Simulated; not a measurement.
Program: an electronic-structure code.

The input (input.yaml):

```yaml
crystal:
  periodic: [false, false, false]
  atoms:
    - { symbol: Br, position_ang: [-0.313157, -0.002857, -3.035827] }
    - { symbol: H, position_ang: [-0.175789, -0.001109, -1.607828] }
    - { symbol: C, position_ang: [0.165737, 0.00136, 1.571413] }
    - { symbol: "N", position_ang: [0.033168, 0.001404, 0.427697] }
    - { symbol: H, position_ang: [0.290141, 0.001302, 2.644545] }
basis:
  gaussian: { orbitals: def2-SVP }
hamiltonian:
  xc: pbe0
  dispersion: d4
md:
  timestep: 0.25
  n_steps: 25
  ensemble: langevin
  temperature: 200.0
  initial_velocities: maxwell_boltzmann
  seed: 915523
  nose_hoover: { tau: 50.0, chain_length: 3 }
```

Launched with:

```bash
$ dft run input.yaml --threads 1 --pin off --max-ram 2048MiB --backend cpu --events-out ev --progress --plain --runs-dir out
```

Question: What happens when this is run?

Answer: The program refused the input.

```
Error: YAML parse error: error: line 17 column 13: unknown variant `langevin`, expected one of nve, nve_milne, nvt_langevin, nvt_nose_hoover, npt_langevin
  --> <input>:17:13
   |
15 |   timestep: 0.25
16 |   n_steps: 25
17 |   ensemble: langevin
   |             ^ unknown variant `langevin`, expected one of nve, nve_milne, nvt_langevin, nvt_nose_hoover, npt_langevin
18 |   temperature: 200.0
19 |   initial_velocities: maxwell_boltzmann
```

Cost: the PBE0-D4/def2-SVP dynamics run behind this (5 atoms in its input) lasted 0.02 s of wall time on one thread of Arm Neoverse V2. The host was shared, and the program was a development build.
